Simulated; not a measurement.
The numbers below are computed, except where a source is named.
Fractional charge and spin in the 6d shell of dubnium: the spin-up occupation runs from 1 to 2 and the spin-down occupation from 0 to 1; the fullest corner is Db, [Rn] 5f14 7s2 6d(up 2, down 1). Level of theory: scalar-relativistic Kohn-Sham, PBE, spin-polarised, spherical densities, finite nucleus; Fermi nuclear charge, rms radius of each element as measured or else 0.836 A^(1/3) + 0.57 fm (a radial shooting solver on a logarithmic mesh with Libxc functionals). Energy (eV) above the fullest corner. The planes named below are the two flat planes that join the four corners, with an edge along up + down = one added electron.

| down \ up | 1 | 1.25 | 1.5 | 1.75 | 2 |
|---|---|---|---|---|---|
| 0 | 21.728 | 16.986 | 12.824 | 9.225 | 6.172 |
| 0.25 | 17.150 | 13.023 | 9.455 | 6.431 | 3.929 |
| 0.5 | 13.142 | 9.609 | 6.616 | 4.143 | 2.170 |
| 0.75 | 9.685 | 6.727 | 4.286 | 2.341 | 0.869 |
| 1 | 6.764 | 4.357 | 2.444 | 1.001 | 0.000 |

Corners above the fullest one (they belong to Db+ and the next ion): (up 2, down 0) 6.172 eV, (up 1, down 1) 6.764 eV, (up 1, down 0) 21.728 eV. With half an added electron in each spin the energy lies 0.148 eV from the planes, and with half an added electron in spin up alone -1.125 eV. The planes are only a guide here: the flat-plane condition holds for ground states with one frontier orbital, while this shell is degenerate and averaged over m.

Timing: 25 timed runs behind this took 0.48 to 0.51 s of wall time each (median 0.49 s), on one thread (processor not recorded).
